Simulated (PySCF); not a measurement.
# Deuteron quadrupole couplings in 2-methoxy-1,3-cyclohexadiene

Compound: 2-methoxy-1,3-cyclohexadiene, C7H10O.
Geometry (GFN2-xTB, Å), atoms numbered from 1 in this order:
```
atom  x, y, z in Å
C1     2.909    0.056   -0.138
O2     1.794   -0.115   -0.973
C3     0.554    0.015   -0.411
C4     0.275    0.292    0.866
C5    -1.153    0.465    1.304
C6    -2.105   -0.416    0.497
C7    -1.775   -0.362   -0.965
C8    -0.525   -0.177   -1.375
H9     3.784   -0.080   -0.772
H10    2.929    1.059    0.301
H11    2.923   -0.687    0.667
H12    1.038    0.475    1.605
H13   -1.435    1.518    1.172
H14   -1.246    0.237    2.367
H15   -3.137   -0.107    0.670
H16   -2.016   -1.459    0.828
H17   -2.578   -0.531   -1.667
H18   -0.245   -0.177   -2.416
```

Level: PBE0/pcSseg-1 (PySCF, non-relativistic); Q(2H) = 0.00286 b; rigid geometry, the same for H and D, with no vibrational averaging.

Question: Rank these positions by the coupling χzz of a deuteron there, largest first.
A. H12 (vinylic hydrogen)
B. H9 (methyl hydrogen)
C. H11 (methyl hydrogen)
D. H17 (vinylic hydrogen)

Answer: A (227 kHz), D (222 kHz), B (205 kHz), C (196 kHz).

Tabulate Vzz, the asymmetry η and χzz = 234.96 MHz × Q × Vzz for every hydrogen position.

```csv
atom,bonded to,bond length (Å),Vzz (au),η,χzz (kHz)
H9,C1,1.089,0.3047,0.07,205
H10,C1,1.095,0.2912,0.07,196
H11,C1,1.095,0.2912,0.07,196
H12,C4,1.078,0.3381,0.10,227
H13,C5,1.098,0.2944,0.02,198
H14,C5,1.092,0.3050,0.03,205
H15,C6,1.091,0.3054,0.03,205
H16,C6,1.097,0.2963,0.02,199
H17,C7,1.080,0.3302,0.05,222
H18,C8,1.078,0.3315,0.06,223
```

How does χzz go with the bond length over the 10 C–H bonds?

A straight-line fit has a slope of -14.8 kHz for each 0.01 Å, with a correlation coefficient of -0.98, over lengths from 1.078 to 1.098 Å. The longer bonds have the smaller couplings here.

Geometry: GFN2-xTB, one conformer, isolated molecule. GFN2-xTB bond lengths can be off by several hundredths of an ångström, more for odd bonds, and the gradients follow them. The basis is small and wasn't made for field gradients, so the couplings can be 20 % off.

The PBE0/pcSseg-1 NMR shielding run behind this (18 atoms in its input) took 44 s on one thread of Intel Xeon at 2.7 GHz, with a peak memory of 0.83 GiB. The host was shared, so the time is rough.
